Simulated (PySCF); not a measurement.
The aim was a calculation of C₂H₇GeNO (SMILES C[N](C)[Ge][OH]), singlet, at a GFN2-xTB geometry with PySCF with CASSCF(4,6)/STO-3G.

Here is a job for PySCF.
```python
from pyscf import gto, scf, mcscf
import numpy

mol = gto.Mole()
mol.atom = '''
    Ge    0.02042964    0.62844520    0.66966333
    O     0.84236598    1.58649269   -0.61592341
    H     1.12523944    2.47374397   -0.41139984
    N    -0.23290906   -0.87346429   -0.33425422
    C    -0.88875430   -2.02267271    0.24507778
    C     0.14795195   -1.09788505   -1.70551429
    H    -1.80164009   -2.27610780   -0.30652776
    H    -0.23219736   -2.90051607    0.23156835
    H    -1.15604826   -1.80244754    1.28023294
    H     0.84267383   -1.94158677   -1.78765941
    H    -0.72841373   -1.31652410   -2.32631947
    H     0.63288742   -0.20115319   -2.07933534
'''
mol.basis = 'sto-3g'
mol.verbose = 4
mol.build()

mf = scf.RHF(mol)
mf.kernel()
mc = mcscf.CASSCF(mf, 6, 4)
mc.fix_spin_(ss=0.0)
mc.max_cycle_macro = 1
mc.kernel()
occ = numpy.linalg.eigvalsh(mc.fcisolver.make_rdm1(mc.ci, mc.ncas, mc.nelecas))[::-1]
ss = mc.fcisolver.spin_square(mc.ci, mc.ncas, mc.nelecas)[0]
print('natural occupations', occ.round(4), ' <S^2>', round(ss, 4))
```

Output, abridged:

```
CAS (2e+2e, 6o), ncore = 31, nvir = 8
max_cycle_macro = 1
max_cycle_micro = 4
conv_tol = 1e-07
conv_tol_grad = None
orbital rotation max_stepsize = 0.02
orbital rotation threshold for CI restart = 0.01
augmented hessian ah_max_cycle = 30
augmented hessian ah_conv_tol = 1e-12
augmented hessian ah_linear dependence = 1e-14
augmented hessian ah_level shift = 1e-08
augmented hessian ah_start_tol = 2.5
augmented hessian ah_start_cycle = 3
augmented hessian ah_grad_trust_region = 3
kf_trust_region = 3
kf_interval = 4
ci_response_space = 4
ci_grad_trust_region = 3
with_dep4 0
natorb = False
canonicalization = True
sorting_mo_energy = False
ao2mo_level = 2
internal_rotation = False
******** <class 'pyscf.fci.addons.SpinPenaltyFCISolver'> ********
max. cycles = 50
conv_tol = 1e-08
davidson only = True
linear dependence = 1e-12
level shift = 0.001
max iter space = 12
nroots = 1
pspace_size = 400
spin = None
CASCI E = -2258.25004564026  S^2 = 0.0000000
Set conv_tol_grad to 0.000316228
macro iter   1 ( 21 JK    4 micro), CASSCF E = -2258.25514414174  dE = -5.09850148e-03  S^2 = 0.0000000
               |grad[o]|=0.0231  |grad[c]|=0.0155  |ddm|=0.0593  |maxRot[o]|=0.175
1-step CASSCF not converged,   1 macro ( 21 JK   4 micro) steps
CASSCF canonicalization
Density matrix diagonal elements [1.96681077e+00 1.96696050e+00 4.11360046e-02 1.48512747e-02
 9.60131855e-03 6.40130824e-04]
CASSCF energy = -2258.25514414174
CASCI E = -2258.25514414174  E(CI) = -3.15969013059521  S^2 = 0.0000000
natural occupations [1.9729e+00 1.9683e+00 3.5100e-02 1.8700e-02 4.4000e-03 6.0000e-04]  <S^2> 0.0
```

Diagnose this run.

max_cycle_macro is too small. The run doesn't converge: `1-step CASSCF not converged,   1 macro ( 21 JK   4 micro) steps`. Mend: leave the default.
```diff
 mc.fix_spin_(ss=0.0)
-mc.max_cycle_macro = 1
 mc.kernel()
```
The mended run converges to -2258.26614 Eh.
